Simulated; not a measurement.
Program: an electronic-structure code. Geometries: PBE0-D4/def2-TZVP. ΔE: electronic, gas phase. CCSD(T)/CBS adds triple-zeta CCSD(T) − MP2 to the extrapolated MP2 energy (def2 sets, frozen cores). This one scheme is used for every species. DFT in def2-TZVPP. B3LYP here is the variant with VWN-RPA as its local correlation; programs differ in this. Each species was taken in one conformer, which may not be the lowest.

Reaction (redistribution): `[CH3][Al]([OH])[O][SiH3]` + `C[Si]F` → `[CH3][Al]([CH3])[OH]` + `F[Si]O[SiH3]`

Task: Is it downhill or uphill in electronic energy at CCSD(T)/CBS, and by how much? (An estimate is asked.)

Result: The calculation gave: Downhill: ΔE = -2.5 kcal/mol.

Task: What do these levels give: PBE-D4, B3LYP-D4, CAM-B3LYP-D4, PBE, r2SCANh, BHLYP, LC-ωPBE, RPA@PBE/def2-TZVPP, HF/def2-SVP, MP2/def2-TZVPP, MP2/def2-QZVPP, MP2/CBS(def2)? (Best estimate.)

Result: the program gave: PBE-D4 -4.0, B3LYP-D4 -3.2, CAM-B3LYP-D4 -3.1, PBE -3.9, r2SCANh -2.7, BHLYP -2.1, LC-ωPBE -2.7, RPA@PBE/def2-TZVPP -2.6, HF/def2-SVP 1.6, MP2/def2-TZVPP -3.0, MP2/def2-QZVPP -3.0, MP2/CBS(def2) -3.0 kcal/mol.

Largest T1 diagnostic among the species: 0.014.

From PBE to PBE0 (25 % exact exchange), in def2-TZVPP and without D4, ΔE moves by +0.9 kcal/mol. In def2-TZVPP, CCSD(T) changes the Hartree–Fock value by −1.7 kcal/mol (the triples alone add −0.5 kcal/mol) and MP2 changes it by −2.2 kcal/mol. At CCSD(T), def2-SVP lies +2.0 kcal/mol from the extrapolated value and def2-TZVPP −0.1 kcal/mol.

Wall times of runs on species here (6 to 12 atoms): LC-wPBE/def2-TZVPP single point (2 runs), 1.4 to 2.4 s each on 4 threads; CCSD(T)/def2-SVP single point (4 runs), 0.75 to 7.5 s each on 2 to 4 threads; CCSD(T)/def2-TZVPP single point (4 runs), 11 s to 3.5 min each on 2 to 4 threads; CCSD(T)/def2-QZVPP single point, 2 min on 4 threads. They ran on Arm Neoverse N1 or Intel Xeon at 2.6 GHz (where recorded). Some hosts were shared, so the times are rough. The program was a development build.
